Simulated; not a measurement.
Polarisability of the lawrencium ion Lr3+, [Rn] 5f14, at imaginary frequency. Calculated with a radial shooting solver on a logarithmic mesh with Libxc functionals: scalar-relativistic Kohn-Sham, LB94 model potential, spin-polarised, spherical densities, finite nucleus; Fermi nuclear charge, rms radius 5.95 fm (estimated from 0.836 A^(1/3) + 0.57 fm). Response by self-consistent Sternheimer equations with the Hartree and adiabatic LDA kernel, the relativistic mass of each level held fixed and spin-orbit coupling left out.

| w (hartree) | alpha1(iw) (bohr^3) | alpha2(iw) (bohr^5) |
|---|---|---|
| 0.00266 | 5.795 | 10.86 |
| 0.0143 | 5.794 | 10.86 |
| 0.0360 | 5.789 | 10.85 |
| 0.0697 | 5.773 | 10.84 |
| 0.118 | 5.733 | 10.81 |
| 0.186 | 5.646 | 10.73 |
| 0.280 | 5.479 | 10.57 |
| 0.413 | 5.188 | 10.26 |
| 0.605 | 4.726 | 9.698 |
| 0.892 | 4.058 | 8.730 |
| 1.35 | 3.179 | 7.214 |
| 2.12 | 2.175 | 5.157 |
| 3.59 | 1.228 | 2.923 |
| 6.94 | 0.5076 | 1.158 |
| 17.5 | 0.1176 | 0.2440 |

Static values: alpha1 = 5.795 bohr^3 (0.8588 angstrom^3; uncoupled 12.70), alpha2 = 10.86 bohr^5, alpha3 = 79.62 bohr^7. C6 = 39.63, C8 = 419.8, triple-dipole C9 = 157.3 atomic units. One-pole (London) frequency 4 C6 / (3 alpha1^2) = 1.573 hartree, against 1.704 for minus the highest occupied eigenvalue.

Cost: the calculation behind this took 2.4 s of wall time on one thread (processor not recorded).
